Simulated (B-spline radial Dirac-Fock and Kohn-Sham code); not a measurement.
**X-ray scattering factor of Hg⁴²⁺**

System: mercury as Hg⁴²⁺, [Kr] 4d2.

The computed values come from a B-spline atomic structure program: relativistic Hartree-Fock (Dirac-Fock) wave functions, averaged over the configuration. f₀ is the Fourier transform of the spherical electron density, S the Waller-Hartree incoherent function, and s = sin θ/λ.

```tsv
s (Å⁻¹)	f₀	S
0	38.000	0.000
0.04	37.974	0.024
0.05	37.959	0.038
0.06	37.941	0.055
0.08	37.896	0.097
0.1	37.838	0.151
0.12	37.767	0.217
0.15	37.637	0.338
0.18	37.479	0.483
0.22	37.226	0.714
0.27	36.845	1.060
0.33	36.298	1.548
0.4	35.547	2.205
0.5	34.292	3.270
0.61	32.718	4.553
0.74	30.691	6.134
0.91	27.941	8.188
1.12	24.668	10.582
1.37	21.265	13.157
1.68	17.956	15.914
2.05	15.066	18.600
2.52	12.283	21.304
```

f₀ starts at the number of electrons, 38, and has fallen to half at s ≈ 1.58 Å⁻¹. The sum of ⟨r²⟩ over the electrons is 2.210 bohr².
